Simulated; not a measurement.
The numbers below are computed, except where a source is named.
La16+, 41 electrons, occupied as [Ar] 3d10 4s2 4p5.75 4d5 5s0.25 (fractional occupations, a model configuration). Code: a radial shooting solver on a logarithmic mesh with Libxc functionals. Model: scalar-relativistic Kohn-Sham, BLYP, spin-polarised, spherical densities, finite nucleus; open shells are filled with parallel spins first (spin-orbit coupling, left out, can overturn this in heavy ions); Fermi nuclear charge, rms radius 4.855 fm.

Local quantities along the radius. ELF = 1/(1 + alpha^2) is the electron localisation function; alpha = (tau - tau_W)/tau_unif compares the Pauli kinetic energy density with that of the uniform gas (summed over spins). tau is taken from the large components.

```
   r/bohr * ELF (the largest magnitude, 0.999, reaches the edge; | marks zero)
 0.001151 |                                                      *
 0.001499 |                                                      *
 0.001952 |                                                      *
 0.002541 |                                                      *
 0.003309 |                                                      *
 0.004309 |                                                      *
 0.005656 |                                                      *
 0.007364 |                                                      *
 0.009589 |                                                      *
  0.01249 |                                                     *
  0.01626 |                                                   *
  0.02117 |                                           *
  0.02757 |                           *
   0.0359 |                 *
  0.04674 |                      *
  0.06086 |                                   *
  0.07925 |                                        *
   0.1032 |                                *
   0.1355 |                 *
   0.1764 |                         *
   0.2297 |                                        *
   0.2991 |                                     *
   0.3894 |             *
   0.5071 |                      *
   0.6603 |                                           *
   0.8597 |                                      *
    1.119 |              *
    1.458 |  *
    1.898 |*
    2.472 *
```

On this mesh the ELF has minima near r = 0.036, 0.14, 0.44 bohr, which separate the shells, and maxima near 0.079 (0.75), 0.26 (0.76), 0.66 (0.80).

The calculation behind this needed 0.27 s (wall time) on one thread of Arm Neoverse N1. The host was shared with other jobs.
